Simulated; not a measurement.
Values are calculated unless marked as measured or tabulated.
Species: Pu XXX. Configuration: [Kr] 4d10 4f14 5s2 5p3.

Level of theory: Dirac Kohn-Sham, BLYP, spin-unpolarised, spherical densities, finite nucleus; open shells fill j = l - 1/2 first; Fermi nuclear charge, rms radius 5.8948 fm (a radial shooting solver on a logarithmic mesh with Libxc functionals).

Energy parts (hartree):
| part | energy |
|---|---|
| total | -29313.7800 |
| kinetic | 36348.2706 |
| electron-nucleus | -74075.6644 |
| Hartree | 8881.4117 |
| exchange-correlation | -467.7979 |

Orbitals (lengths in bohr, moments of r in powers of bohr; r(90%) holds 90 % of the orbital's charge):
| orbital | occ. | eigenvalue (hartree) | r(90%) | <r^2> | <1/r> | <r> |
|---|---|---|---|---|---|---|
| 1s1/2 | 2 | -4509.251 | 0.0246 | 0.0002466 | 127.3 | 0.01323 |
| 2s1/2 | 2 | -873.4220 | 0.0867 | 0.003616 | 32.35 | 0.05469 |
| 2p1/2 | 2 | -845.0009 | 0.0749 | 0.002475 | 32.35 | 0.04411 |
| 2p3/2 | 4 | -688.2991 | 0.0888 | 0.003636 | 23.37 | 0.05461 |
| 3s1/2 | 2 | -243.6512 | 0.210 | 0.02335 | 11.76 | 0.1424 |
| 3p1/2 | 2 | -230.5030 | 0.202 | 0.02090 | 11.68 | 0.1335 |
| 3p3/2 | 4 | -194.0952 | 0.228 | 0.02696 | 9.303 | 0.1522 |
| 3d3/2 | 4 | -173.0914 | 0.204 | 0.02015 | 9.209 | 0.1310 |
| 3d5/2 | 6 | -165.7751 | 0.211 | 0.02175 | 8.739 | 0.1366 |
| 4s1/2 | 2 | -83.64569 | 0.440 | 0.1066 | 5.080 | 0.3071 |
| 4p1/2 | 2 | -77.62271 | 0.441 | 0.1057 | 4.978 | 0.3046 |
| 4p3/2 | 4 | -67.85902 | 0.490 | 0.1314 | 4.164 | 0.3403 |
| 4d3/2 | 4 | -58.21432 | 0.494 | 0.1288 | 3.997 | 0.3346 |
| 4d5/2 | 6 | -56.40510 | 0.508 | 0.1366 | 3.834 | 0.3449 |
| 4f5/2 | 6 | -43.73598 | 0.503 | 0.1245 | 3.598 | 0.3278 |
| 4f7/2 | 8 | -43.24237 | 0.509 | 0.1280 | 3.538 | 0.3326 |
| 5s1/2 | 2 | -38.44223 | 0.833 | 0.3974 | 2.455 | 0.5972 |
| 5p1/2 | 2 | -35.87445 | 0.855 | 0.4155 | 2.374 | 0.6096 |
| 5p3/2 | 1 | -32.87977 | 0.928 | 0.4920 | 2.096 | 0.6637 |

The highest occupied level is 5p3/2 at -894.70 eV. For comparison, the ionisation energy in NIST's Atomic Spectra Database is 930 eV (theoretical). In exact Kohn-Sham theory the highest level is minus the ionisation energy; the functional's error, spin-orbit coupling or QED terms that a run lacks, the filling of open shells and the uncertainty of a tabulated value can all part the two.

Beside tabulated values, note that spin-unpolarised runs miss the spin-polarisation part of the exchange energy of open shells.

Cost: the calculation behind this took 0.14 s on one thread (processor not recorded).
